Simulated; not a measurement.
Gas-phase electronic energies from the program, PBE0-D4/def2-TZVP geometries. CCSD(T)/CBS adds triple-zeta CCSD(T) − MP2 to the extrapolated MP2 energy (def2 sets, frozen cores). Functionals use def2-TZVPP. B3LYP here is the variant with VWN-RPA as its local correlation; programs differ in this. Elements past krypton have def2 core potentials. For Ga, I outer-core shells are correlated without core-valence functions, which leaves a few kJ/mol of doubt a bond. Scalar relativity is left out up to krypton. One conformer a species, not always the lowest.

Consider the ligand exchange at the Si–C bond: `[SiH3]C([SiH3])I` + `[OH][Ga]([OH])[F]` → `[OH][Ga]([F])[O][SiH3]` + `[SiH3]CI`.

`[SiH3]C([SiH3])I`:

Z-matrix (Å, degrees):
```
Si
C 1 1.878
H 1 1.484 2 109.2
H 1 1.484 2 110.3 3 -121.0
H 1 1.489 2 108.7 3 119.2
Si 2 1.878 1 115.5 3 -57.8
I 2 2.152 1 107.9 3 62.9
H 2 1.092 1 110.1 3 176.9
H 6 1.484 2 110.3 1 178.8
H 6 1.490 2 108.7 1 -61.3
H 6 1.484 2 109.2 1 57.9
```

`[OH][Ga]([OH])[F]`:

Z-matrix (Å, degrees):
```
Ga
O 1 1.762
F 1 1.743 2 117.8
O 1 1.769 2 123.2 3 180.0
H 2 0.960 1 112.9 3 -180.0
H 4 0.960 1 113.2 2 -179.9
```

`[OH][Ga]([F])[O][SiH3]`:

Z-matrix (Å, degrees):
```
Si
O 1 1.640
H 1 1.484 2 107.8
H 1 1.487 2 110.7 3 -119.6
H 1 1.487 2 110.8 3 119.7
Ga 2 1.750 1 138.3 3 -179.1
F 6 1.748 2 118.8 1 0.4
O 6 1.760 2 121.7 1 -179.6
H 8 0.961 6 112.7 2 -180.0
```

`[SiH3]CI`:

Cartesian coordinates in Å:
```
Si -0.527 0.635 -0.486
C 0.702 -0.450 0.426
I -0.284 -2.201 1.163
H -1.099 -0.116 -1.631
H 0.176 1.846 -0.993
H -1.609 1.048 0.441
H 1.133 0.042 1.296
H 1.507 -0.805 -0.216
```

```
             level  ΔE (kJ/mol)  difference from CCSD(T)/CBS
            PBE-D4        -77.4                         12.3
         r2SCAN-D4        -91.6                         -1.9
           PBE0-D4        -84.1                          5.6
           ωB97M-V        -91.0                         -1.3
            B2PLYP       -100.2                        -10.5
             B3LYP       -104.0                        -14.3
     HF/def2-TZVPP       -126.2                        -36.5
    MP2/def2-TZVPP        -89.8                         -0.1
SCS-MP2/def2-TZVPP        -97.6                         -7.9
   CCSD/def2-TZVPP        -97.8                         -8.1
CCSD(T)/def2-TZVPP        -92.5                         -2.8
     HF/def2-QZVPP       -127.7                        -38.0
    MP2/def2-QZVPP        -88.6                          1.1
      HF/CBS(def2)       -127.9                        -38.2
     MP2/CBS(def2)        -86.9                          2.8
    CCSD/CBS(def2)        -94.9                         -5.2
       CCSD(T)/CBS        -89.7                            0
```

Largest T1 diagnostic among the species: 0.014.

The D4 term adds +8.6 kJ/mol with B3LYP and +4.5 kJ/mol with PBE0; it sums over pairs of atoms, weighted by their polarisabilities, and B3LYP, whose exchange is more repulsive, gets the larger term. In def2-TZVPP, CCSD(T) changes the Hartree–Fock value by +33.7 kJ/mol (the triples alone add +5.2 kJ/mol) and MP2 changes it by +36.4 kJ/mol. From PBE to PBE0 (25 % exact exchange), in def2-TZVPP and without D4, ΔE moves by −6.1 kJ/mol.

CCSD(T)/CBS has its own doubt, a few kJ/mol and more with outer-core shells, so smaller differences from it don't rank the levels.

Wall times of runs on species here (6 to 11 atoms): PBE-D4/def2-TZVPP single point (4 runs), 1.9 to 16 s each; r2SCAN-D4/def2-TZVPP single point (4 runs), 3.4 to 9 s each; B97M-V/def2-TZVPP single point (3 runs), 6 to 28 s each; MP2/def2-QZVPP single point (4 runs), 18 to 21 s each; PBE0-D4/def2-TZVP relaxation (4 runs), 16 s to 2.6 min each; PBE0-D4/def2-TZVP vibrational analysis (3 runs), 89 s to 1.8 min each. They ran on 2 to 4 threads of various Arm Neoverse and Intel Xeon processors (where recorded). Some hosts were shared, and the program was a development build.
